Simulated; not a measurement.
Values are calculated unless marked as measured or tabulated.
All-electron atom: Xe IV in [Kr] 4d10 5s2 5p2.5 5d0.5 (fractional occupations, a model configuration). Code: a radial shooting solver on a logarithmic mesh with Libxc functionals. Model: Dirac Kohn-Sham, AM05, spin-unpolarised, spherical densities, point nucleus; open shells fill j = l - 1/2 first.

Normalised radial functions P(r) = r R(r) (large component), r in bohr:

| r | 4p3/2 | 4d3/2 | 5p1/2 |
|---|---|---|---|
| 0.001668 | 0.0025 | 0.0000 | 0.0026 |
| 0.002225 | 0.0043 | 0.0000 | 0.0038 |
| 0.002991 | 0.0075 | 0.0001 | 0.0057 |
| 0.003989 | 0.0128 | 0.0002 | 0.0086 |
| 0.005321 | 0.0217 | 0.0005 | 0.0132 |
| 0.007154 | 0.0368 | 0.0010 | 0.0204 |
| 0.009541 | 0.0607 | 0.0021 | 0.0313 |
| 0.01273 | 0.0978 | 0.0045 | 0.0474 |
| 0.01711 | 0.1547 | 0.0097 | 0.0710 |
| 0.02282 | 0.2319 | 0.0201 | 0.1016 |
| 0.03068 | 0.3310 | 0.0414 | 0.1390 |
| 0.04092 | 0.4304 | 0.0806 | 0.1734 |
| 0.05458 | 0.4941 | 0.1491 | 0.1898 |
| 0.07338 | 0.4559 | 0.2612 | 0.1625 |
| 0.09787 | 0.2501 | 0.4100 | 0.0699 |
| 0.1305 | -0.1303 | 0.5668 | -0.0829 |
| 0.1755 | -0.5647 | 0.6525 | -0.2379 |
| 0.2341 | -0.7417 | 0.5438 | -0.2694 |
| 0.3147 | -0.3980 | 0.1504 | -0.0876 |
| 0.4197 | 0.3797 | -0.4376 | 0.2272 |
| 0.5598 | 1.1131 | -0.9766 | 0.4260 |
| 0.7527 | 1.2981 | -1.1832 | 0.2627 |
| 1.004 | 0.9241 | -0.9831 | -0.2085 |
| 1.35 | 0.4140 | -0.5784 | -0.6823 |
| 1.8 | 0.1175 | -0.2436 | -0.8340 |
| 2.401 | 0.0188 | -0.0676 | -0.6377 |
| 3.228 | 0.0013 | -0.0103 | -0.3039 |
| 4.305 | 0.0000 | -0.0008 | -0.0882 |
| 5.742 | 0.0000 | 0.0000 | -0.0136 |
| 7.72 | 0.0000 | 0.0000 | -0.0008 |

4p3/2: eigenvalue -171.69 eV, 2 radial nodes at r = 0.120, 0.369 bohr, <r> = 0.773 bohr, 90 % of the charge inside 1.13 bohr. 4d3/2: eigenvalue -94.905 eV, 1 radial node at r = 0.341 bohr, <r> = 0.866 bohr, 90 % of the charge inside 1.31 bohr. 5p1/2: eigenvalue -38.781 eV, 3 radial nodes at r = 0.113, 0.343, 0.895 bohr, <r> = 1.95 bohr, 90 % of the charge inside 2.82 bohr.

Time and hardware: the calculation behind this took 0.2 s of wall time on one thread (processor not recorded).
